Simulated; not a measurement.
Reactions of `C[Se][BH][AlH2]`.

Computed with an electronic-structure code on PBE0-D4/def2-TZVP structures; ΔE is electronic, products minus reactants. CBS: MP2 limit from def2 TZ/QZ plus the TZ coupled-cluster correction, frozen cores. This one scheme is used for every species. Double bonds are as drawn, so ΔE can hold a change between cis and trans. For Se outer-core shells are correlated without core-valence functions, which leaves a few kJ/mol of doubt a bond. Scalar relativity is left out up to krypton. One conformer a species, not always the lowest.

```tsv
reaction	HF/CBS(def2) (eV)	CCSD(T)/CBS(def2) (eV)
`C[Se][BH][AlH2]` + `[Cl][AlH][Cl]` → `C[Se][Al]([Cl])[Cl]` + `[BH2][AlH2]`	-0.22	0.00
`C[Se][BH][AlH2]` + `C/C=C/N` → `C/C=C\[NH][AlH2]` + `B[Se]C`	-1.35	-1.28
`C[Se][BH][AlH2]` + `CO[SiH3]` → `CO[SiH2][BH][AlH2]` + `C[SeH]`	1.13	1.29
`C[Se][BH][AlH2]` + H₂ → `[BH2][AlH2]` + `C[SeH]`	0.49	1.03
```

Largest T1 diagnostic: 0.014, for `C[Se][BH][AlH2]`.

Wall times of runs on species here: PBE0-D4/def2-TZVP vibrational analysis (8 runs), 0.15 s to 3.3 min each. They ran on 2 to 4 threads of various Arm Neoverse and Intel Xeon processors (where recorded). Some shared hosts; development build.
